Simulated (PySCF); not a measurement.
C4H10B, SMILES CC[B]CC (connectivity only; charge and spin as stated), charge +1, multiplicity 1. Atoms are numbered in the order given.

```xyz
15

C     -0.3118    -2.5569     0.0000
C      0.6377    -1.3370     0.0000
B      0.0000     0.0000     0.0000
C     -0.6377     1.3370     0.0000
C      0.3118     2.5569     0.0000
H     -0.9503    -2.5697     0.8932
H      0.2929    -3.4728     0.0000
H     -0.9503    -2.5697    -0.8932
H      1.3146    -1.3444    -0.8822
H      1.3146    -1.3444     0.8822
H     -1.3146     1.3444    -0.8822
H     -1.3146     1.3444     0.8822
H     -0.2929     3.4728     0.0000
H      0.9503     2.5697     0.8932
H      0.9503     2.5697    -0.8932
```
Charge +1, spin multiplicity 1.

The structure is a stationary point at PBE0-D3(BJ)/def2-SVP. The multiplicity is an assumed one; no other spin state was optimised. The isomer is the one that the SMILES or the coordinates give; other isomers of the formula were not compared. The values are those of a single conformer.

Two levels are set side by side: PBE/pcSseg-1 (PySCF) and B3LYP/pcSseg-1 (PySCF). GIAO shifts against BF3 (¹¹B), TMS (¹H), TMS (¹³C) at the same level; non-relativistic, no solvent, atoms listed together averaged. Differences are taken from unrounded values.

```tsv
quantity	B3LYP	PBE	PBE minus B3LYP
δ(¹³C) of C1, C5 (ppm)	6.4	6.8	0.4
δ(¹³C) of C2, C4 (ppm)	19.0	20.0	1.1
δ(¹¹B) of B3 (ppm)	95.3	91.0	-4.3
δ(¹H) of H9, H10, H11, H12 (ppm)	2.84	2.97	0.13
```

Rough cost on one machine, each run with all the roots and properties that it gave: B3LYP against PBE within a factor of 2.
